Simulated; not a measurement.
Reaction (cleavage of the Si–Sn bond): `O[SiH2][SnH2][Cl]` + `OC(O)F` → `O[SiH2]OC(O)F` + `[Cl][SnH3]`

Isolated molecules relaxed with PBE0-D4/def2-TZVP; ΔE leaves out vibrations. CBS: MP2 limit from def2 TZ/QZ plus the TZ coupled-cluster correction, frozen cores. Functionals use def2-TZVPP. B3LYP here is the variant with VWN-RPA as its local correlation; programs differ in this. Elements past krypton have def2 core potentials. For Sn outer-core shells are correlated without core-valence functions, which leaves a few kJ/mol of doubt a bond. One conformer a species, not always the lowest.

CCSD(T)/CBS gives -20.2 kcal/mol.

Problem. Another level gave -20.2 kcal/mol. Which?
A. B3LYP-D4/def2-TZVPP
B. PBE-D4/def2-TZVPP
C. HF/def2-TZVPP
D. MP2/def2-TZVPP

Solution. A. B3LYP-D4 -20.2, PBE-D4 -15.5, MP2/def2-TZVPP -21.9, HF/def2-TZVPP -26.9 kcal/mol.

Largest T1 diagnostic among the species: 0.012.

In def2-TZVPP, CCSD(T) changes the Hartree–Fock value by +4.9 kcal/mol (the triples alone add +0.6 kcal/mol) and MP2 changes it by +5.0 kcal/mol. From PBE to PBE0 (25 % exact exchange), in def2-TZVPP and without D4, ΔE moves by −1.9 kcal/mol.

CCSD(T)/CBS has its own doubt, a few kJ/mol and more with outer-core shells, so smaller differences from it don't rank the levels.

Wall times of runs on species here (5 to 11 atoms): PBE-D4/def2-TZVPP single point (4 runs), 1.1 to 2.9 s each; B3LYP-D4/def2-TZVPP single point (4 runs), 1.4 to 6 s each; PBE0-D4/def2-TZVP relaxation (4 runs), 5.5 to 56 s each; CCSD(T)/def2-TZVPP single point (4 runs), 5.5 s to 5.9 min each. They ran on 2 to 4 threads of Arm Neoverse V1 (where recorded). Some hosts were shared with other jobs. The program was a development build.
